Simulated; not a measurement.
At, configuration [Hg] 6p5. All-electron calculation, scalar-relativistic Kohn-Sham, PBEsol, spin-unpolarised, spherical densities, point nucleus. Program: a radial shooting solver on a logarithmic mesh with Libxc functionals.

Normalised radial functions P(r) = r R(r), r in bohr:

r	4f	6p
0.001997	0.0000	0.0034
0.002706	0.0000	0.0055
0.003668	0.0000	0.0090
0.004971	0.0000	0.0144
0.006791	0.0001	0.0230
0.009203	0.0002	0.0355
0.01247	0.0005	0.0527
0.0169	0.0015	0.0741
0.02291	0.0043	0.0957
0.03105	0.0121	0.1082
0.04208	0.0323	0.0955
0.05703	0.0813	0.0416
0.07729	0.1884	-0.0511
0.1047	0.3946	-0.1369
0.142	0.7274	-0.1312
0.1924	1.1480	0.0112
0.2607	1.5055	0.1858
0.3534	1.5930	0.1776
0.4789	1.3253	-0.0744
0.6491	0.8416	-0.3170
0.8867	0.3801	-0.2300
1.202	0.1186	0.1695
1.629	0.0230	0.5638
2.207	0.0025	0.6996
2.992	0.0001	0.5693
4.054	0.0000	0.3282
5.495	0.0000	0.1331
7.447	0.0000	0.0359

4f: eigenvalue -194.53 eV, 0 radial nodes, <r> = 0.418 bohr, 90 % of the charge inside 0.657 bohr. 6p: eigenvalue -6.693 eV, 4 radial nodes at r = 0.0661, 0.189, 0.445, 1.07 bohr, <r> = 2.63 bohr, 90 % of the charge inside 3.93 bohr.

Run time: the calculation behind this took 0.18 s on one thread (processor not recorded).
